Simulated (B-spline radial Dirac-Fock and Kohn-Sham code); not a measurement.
## Rf 5s: cross section and angular parameters

System: the free rutherfordium atom, configuration [Rn] 5f14 6d2 7s2 (predicted ground configuration); threshold 534.8 eV (orbital energy of the model). Level of theory: Dirac-Hartree-Slater photoionisation with a Latter tail; cross sections with all multipoles, angular parameters from the dipole term and its interference with E2; a radial finite-basis atomic code.

The run's input, task.json:

```json
{"items": [{
  "Z": 104,
  "q": 0,
  "cfg": [[1, 0, 2], [2, 0, 2], [2, 1, 6], [3, 0, 2], [3, 1, 6], [3, 2, 10], [4, 0, 2], [4, 1, 6], [4, 2, 10], [4, 3, 14], [5, 0, 2], [5, 1, 6], [5, 2, 10], [5, 3, 14], [6, 0, 2], [6, 1, 6], [6, 2, 2], [7, 0, 2]],
  "A": 267,
  "rrms": 5.9532,
  "do": "xps",
  "hv": [56.2, 60, 60.8, 105.0, 143.0, 151.0, 201.0, 220.0, 332.0, 372.0, 519.0, 600, 800, 1040.0, 1220.0, 1253.6, 1560.0, 1800.0, 2000, 2984.4, 3150.0, 3220.0, 3290.0, 4440.0, 5000.0, 5580.0, 6350.0, 7660.0, 8047.8, 12000]
}]}
```

Command: `python xray2_run.py task.json out`

For linearly polarised light dσ/dΩ = σ/(4π) [1 + β P₂(cos θ) + (δ + γ cos²θ) sin θ cos φ], with θ from the polarisation vector and φ the angle between the beam and the projection of the electron momentum on the plane normal to the polarisation.

| hν (eV) | σ (kb) | β | γ |
| --- | --- | --- | --- |
| 600 | 34.3 | -0.224 | -0.008 |
| 800 | 24.3 | 0.290 | 0.271 |
| 1040 | 17.8 | 0.650 | 0.511 |
| 1220 | 14.6 | 0.818 | 0.628 |
| 1253.6 | 14.1 | 0.844 | 0.646 |
| 1560 | 10.7 | 1.024 | 0.758 |
| 1800 | 8.88 | 1.125 | 0.812 |
| 2000 | 7.70 | 1.190 | 0.843 |
| 2984.4 | 4.21 | 1.358 | 0.863 |
| 3150 | 3.87 | 1.375 | 0.853 |
| 3220 | 3.74 | 1.382 | 0.848 |
| 3290 | 3.62 | 1.388 | 0.843 |
| 4440 | ? | ? | ? |
| 5000 | 1.90 | 1.512 | 0.696 |
| 5580 | 1.59 | 1.537 | 0.636 |
| 6350 | 1.28 | 1.563 | 0.555 |
| 7660 | 0.931 | 1.597 | 0.422 |
| 8047.8 | 0.856 | 1.606 | 0.385 |
| 12000 | 0.426 | 1.663 | 0.081 |

Q: Give the values at 4440 eV.

A: σ = 2.29 kb, β = 1.480, γ = 0.749.

Values without a named source are computed, but for edge energies of neutral atoms, which are taken from tables.
